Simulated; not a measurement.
Mt I, 109 electrons, occupied as [Rn] 5f14 6d5 7s2 7p2 (a chosen configuration; the ground configuration is not known). Calculated with a radial shooting solver on a logarithmic mesh with Libxc functionals: scalar-relativistic Kohn-Sham, TASK exchange with Perdew-Wang LDA correlation, spin-unpolarised, spherical densities, finite nucleus; meta-GGA in the generalised Kohn-Sham scheme; Fermi nuclear charge, rms radius 6.02 fm (estimated from 0.836 A^(1/3) + 0.57 fm).

Local quantities along the radius. ELF = 1/(1 + alpha^2) is the electron localisation function; alpha = (tau - tau_W)/tau_unif compares the Pauli kinetic energy density with that of the uniform gas; -r V(r) is the screened charge that the Kohn-Sham potential presents (atomic units); s = |grad rho|/(2 (3 pi^2)^(1/3) rho^(4/3)) is the reduced gradient; 4 pi r^2 rho is in e/bohr. tau is taken from the large components.

r (bohr)	ELF	alpha	-r V(r)	s	4 pi r^2 rho
0.001216	1.000	0.02155	108.1	0.8909	69.89
0.001688	0.999	0.02974	107.6	0.8028	93.99
0.002325	0.998	0.04364	107.0	0.7500	120.3
0.003201	0.995	0.07002	106.3	0.7280	145.8
0.004444	0.984	0.1278	105.2	0.7364	164.7
0.00612	0.936	0.2616	104.0	0.7682	169.2
0.008496	0.735	0.5998	102.4	0.7879	158.1
0.0117	0.412	1.194	99.98	0.6840	144.1
0.01624	0.358	1.340	97.13	0.4113	151.8
0.02237	0.602	0.8134	93.57	0.2847	191.4
0.0308	0.754	0.5718	89.11	0.3642	225.6
0.04276	0.587	0.8389	83.53	0.4779	205.5
0.05888	0.348	1.369	76.92	0.3271	179.0
0.08174	0.607	0.8044	69.24	0.2052	215.0
0.1126	0.644	0.7438	60.76	0.3819	207.0
0.155	0.334	1.412	51.46	0.3019	151.7
0.2152	0.648	0.7369	41.93	0.2008	173.0
0.2963	0.588	0.8377	32.96	0.4793	124.2
0.4114	0.321	1.454	24.45	0.2909	68.15
0.5665	0.645	0.7411	17.32	0.2892	67.99
0.7802	0.502	0.9961	11.41	0.4665	42.63
1.083	0.488	1.025	7.221	0.5273	22.09
1.492	0.450	1.106	4.509	0.6902	10.49
2.07	0.344	1.380	2.760	0.7631	4.589
2.851	0.432	1.148	1.869	0.8958	2.229
3.958	0.395	1.238	1.235	1.366	0.8631
5.451	0.179	2.142	0.1973	2.501	0.2220
7.507	0.031	5.616	-0.03167	5.331	0.03274
10.42	0.002	23.18	0.1649	15.11	0.002293

On this mesh the ELF has minima near r = 0.014, 0.059, 0.16, 0.41, 2.1 bohr, which separate the shells, and maxima near 0.031 (0.75), 0.096 (0.69), 0.25 (0.70), 0.57 (0.65), 1.3 (0.50), 3.3 (0.44).

Timing: the calculation behind this took 0.17 s on one thread of Arm Neoverse V2. The host was shared, so the time is rough.
